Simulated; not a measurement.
An input meant for (LiSH)3 ring (Li₃H₃S₃) (charge 0, singlet).

```yaml
crystal:
  periodic: [false, false, false]
  atoms:
    - {symbol: Li, position_ang: [-0.190235, 1.830657, -0.706353]}
    - {symbol: S, position_ang: [-2.017721, 1.442443, 0.673441]}
    - {symbol: Li, position_ang: [-1.479170, -0.785766, 1.052658]}
    - {symbol: S, position_ang: [0.052727, -2.486634, 0.652961]}
    - {symbol: Li, position_ang: [1.397351, -1.188412, -0.725801]}
    - {symbol: S, position_ang: [1.719579, 0.913957, -1.654687]}
    - {symbol: H, position_ang: [-1.493426, 1.949883, 1.812964]}
    - {symbol: H, position_ang: [0.774241, -2.345155, 1.788911]}
    - {symbol: H, position_ang: [1.236654, 0.669046, -2.894104]}
basis:
  gaussian: {orbitals: aug-cc-pVDZ}
total_charge: 2
magnetization: {spin_polarized: true, initial_magnetization: 0}
hamiltonian: {xc: {name: PBE}, dispersion: d3bj}
scf: {omitted_lower_state_checks: [starts]}
output: {forces: true}
```

```sh
$ dft run in.yaml --threads 4 --pin off --events-out ev --progress --plain --max-ram 3916MiB
```

It prints (some lines left out):

```
Functional definition: PBE
1722 factors; their error is unknown
mean field evaluation 1: about -33127.4149 eV, gradient 3.8e1 eV
mean field evaluation 2: about -33046.2874 eV, gradient 7.0e1 eV
mean field evaluation 4: about -33122.1389 eV, gradient 3.3e1 eV
mean field evaluation 8: about -33138.4252 eV, gradient 9.7e-2 eV
mean field evaluation 16: about -33138.0214 eV, gradient 8.6e0 eV
mean field -33138.92567289 eV, -1217.8330561082 hartree, gradient 3.6e-6 eV, S^2 0.994419; 0 other end points of the search recorded, 0 dependent functions left out
reference -33138.92583154 eV, -1217.8330619384 hartree; 29, 29 occupied and 148, 148 virtual orbitals, 1722 factors
Total energy: -33139.20495245 eV, -1217.8433194428 hartree
Atom 0 at    -0.190235     1.830657    -0.706353 Å, force    -0.076770     1.097534    -0.280435 eV/Å
Atom 1 at    -2.017721     1.442443     0.673441 Å, force    -0.134694    -0.239644    -0.392707 eV/Å
Atom 2 at    -1.479170    -0.785766     1.052658 Å, force    -0.908183    -0.441959     0.537034 eV/Å
Atom 3 at     0.052727    -2.486634     0.652961 Å, force    -0.210254     0.029152    -0.327714 eV/Å
Atom 4 at     1.397351    -1.188412    -0.725801 Å, force     0.791265    -0.626660    -0.314497 eV/Å
Atom 5 at     1.719579     0.913957    -1.654687 Å, force     0.152725     0.075445     0.382596 eV/Å
Atom 6 at    -1.493426     1.949883     1.812964 Å, force     0.159134     0.276178     0.497185 eV/Å
Atom 7 at     0.774241    -2.345155     1.788911 Å, force     0.313338    -0.123396     0.522841 eV/Å
Atom 8 at     1.236654     0.669046    -2.894104 Å, force    -0.086562    -0.046651    -0.624303 eV/Å
Dipole moment:     0.174743    -0.030028     0.026556 e Å
Checks for a lower state left out: starts
```

In this input the charge is far from what the species holds (2 typed, 0 meant). Self-consistency was reached. The result belongs to that input, not to the species as meant.

The unrestricted singlet has broken spin symmetry (⟨S²⟩ up to 0.99).

Time and hardware: the calculation behind this (9 atoms in its input) took 4.1 s of wall time on 4 threads of AMD EPYC 9R45. The host was shared, so the time is rough. The program was a development build.
